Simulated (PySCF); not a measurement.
Job file and geometry (Å, from GFN2-xTB) of an NMR shielding run on SMILES [SiH2](C(C)(Cl)Cl)C=O, C3H6Cl2OSi, GIAO PBE0/pcSseg-1 NMR shielding, non-relativistic, gas phase (PySCF 2.14.0, density-fitted response routines); density fitting, a coarse starting grid and PySCF grid level 2 are the driver's defaults:

```
$ OMP_NUM_THREADS=1 python probes_run.py task.json out

{"job": {"kind": "nmr", "xc": "PBE0", "basis": "pcSseg-1"}, "charge": 0, "multiplicity": 1}
C     -1.458298     0.854894     0.021279
C     -0.872929    -0.510277    -0.243267
Cl    -1.730775    -1.270567    -1.623392
Cl    -1.131280    -1.556211     1.193303
Si     1.013194    -0.592921    -0.613549
C      1.904266     0.259588     0.870743
O      1.425579     1.153156     1.517572
H     -1.338171     1.479872    -0.861360
H     -0.931319     1.315488     0.854698
H     -2.517998     0.787782     0.262384
H      1.294342     0.170998    -1.828333
H      1.412789    -1.993116    -0.681571
H      2.926212    -0.098199     1.113765
```

**Question.** Write the output of this run.

**Answer.** 
```
coarse grid: 12936 points
cycle   1  E = -1402.1175568785  dE =  7.623e-01  |g| = 7.912e-01  |ddm| = 3.304e+00
cycle   2  E = -1401.6634719184  dE =  4.541e-01  |g| = 1.692e+00  |ddm| = 1.915e+00
cycle   3  E = -1402.2476176019  dE = -5.841e-01  |g| = 1.363e-01  |ddm| = 1.450e+00
cycle   4  E = -1402.2502777168  dE = -2.660e-03  |g| = 8.737e-02  |ddm| = 1.606e-01
cycle   5  E = -1402.2517753804  dE = -1.498e-03  |g| = 2.428e-02  |ddm| = 7.841e-02
cycle   6  E = -1402.2519180612  dE = -1.427e-04  |g| = 5.819e-03  |ddm| = 2.505e-02
cycle   7  E = -1402.2519254842  dE = -7.423e-06  |g| = 1.629e-03  |ddm| = 6.543e-03
final grid: 112488 points
cycle   8  E = -1402.3018069529  dE = -1.615e-05  |g| = 1.213e-02  |ddm| = 2.158e-02
cycle   9  E = -1402.3017335230  dE =  7.343e-05  |g| = 2.295e-02  |ddm| = 2.022e-02
cycle  10  E = -1402.3018341482  dE = -1.006e-04  |g| = 2.266e-03  |ddm| = 1.414e-02
cycle  11  E = -1402.3018351467  dE = -9.986e-07  |g| = 5.653e-04  |ddm| = 2.048e-03
cycle  12  E = -1402.3018352128  dE = -6.607e-08  |g| = 1.764e-04  |ddm| = 6.364e-04
cycle  13  E = -1402.3018352201  dE = -7.267e-09  |g| = 3.155e-05  |ddm| = 1.702e-04
cycle  14  E = -1402.3018352203  dE = -2.403e-10  |g| = 7.937e-06  |ddm| = 3.964e-05
converged SCF energy = -1402.3018352203

GIAO shielding tensors (ppm)
atom      isotropic    diamagn.    paramagn.     s11        s22        s33       span
  0 C      150.184     246.932     -96.748    128.828    142.356    179.369     50.541
  1 C       99.885     248.200    -148.315     65.192    108.513    125.952     60.760
  2 Cl     613.943    1146.329    -532.387    320.149    535.162    986.518    666.369
  3 Cl     615.290    1147.251    -531.961    335.358    530.753    979.758    644.399
  4 Si     402.006     879.457    -477.451    346.286    413.936    445.796     99.510
  5 C      -55.917     252.345    -308.262   -173.782    -89.443     95.474    269.256
  6 O     -598.256     400.601    -998.857  -1662.945   -553.002    421.178   2084.123
  7 H       29.923      29.635       0.288     25.894     27.606     36.270     10.376
  8 H       28.696      29.597      -0.901     23.512     26.422     36.155     12.644
  9 H       29.297      29.163       0.133     26.075     27.566     34.249      8.174
 10 H       27.327      28.614      -1.288     23.960     25.749     32.271      8.311
 11 H       27.033      28.690      -1.656     23.424     25.930     31.747      8.323
 12 H       19.471      26.343      -6.872     14.213     19.894     24.306     10.093
```

**Question.** Turn these shieldings into chemical shifts. Chemical shifts δ = σref − σ; ¹³C (σref 186.93) and ²⁹Si (σref 349.16) and ¹H (σref 31.72) against TMS; ³⁵Cl (σref 949.78) vs HCl; ¹⁷O (σref 336.08) against H2O, all at this level.

**Answer.** Averaging equivalent atoms: C 5: 242.8; C 1: 87.0; C 0: 36.7; Cl 2/3: 335; Si 4: -52.8; O 6: 934.3; H 12: 12.25; H 10/11: 4.54; H 7/8/9: 2.41 ppm. Unscaled 17O shifts of doubly bonded oxygen tend to come out too high, by tens of ppm or more. Experimental scales use liquid or dissolved standards, which lie at an offset from isolated H2O (liquid H2O: subtract about 36 ppm).

Size and cost of the density-fitted run: 170 basis functions, 31 s wall time on 1 thread of an Arm Neoverse V1, shared host; peak memory 0.76 GiB.
